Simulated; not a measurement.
Values are calculated unless marked as measured or tabulated.
Exchange energies: the exact (Fock) value of the Kohn-Sham orbitals and density-functional approximations, as 100 (|E| - |E exact|)/|E exact|, negative where the magnitude is too small. Species: Ba [Xe] 6s2; Be2+ [He]; Am [Rn] 5f7 7s2; Ar [Ar]. Level of theory: non-relativistic Kohn-Sham, PBE, spin-polarised, spherical densities, point nucleus (a radial shooting solver on a logarithmic mesh with Libxc functionals). Every spin shell is full or empty, so the densities are truly spherical. Functionals are evaluated on that one density, not self-consistently.

| functional | Ba | Be2+ | Am | Ar |
|---|---|---|---|---|
| exact (hartree) | -189.055 | -2.26464 | -454.764 | -30.1460 |
| LDA | -4.65 | -14.00 | -3.51 | -7.61 |
| revPBE | -0.30 | -0.12 | -0.25 | -0.18 |
| RPBE | -0.25 | +0.12 | -0.22 | -0.04 |
| PW91 | 0.00 | -1.28 | +0.05 | -0.12 |
| PW86 | -0.23 | +0.24 | -0.44 | +0.43 |
| AM05 | -4.35 | -10.78 | -3.35 | -6.72 |
| EV93 | -0.37 | +4.35 | -0.55 | +0.97 |
| TPSS | -0.33 | +0.24 | -0.46 | +0.17 |
| MVS | +0.04 | +0.29 | +0.04 | -0.16 |

Cost: 4 timed runs behind this needed 0.08 to 0.36 s of wall time each, on one thread (processor not recorded).
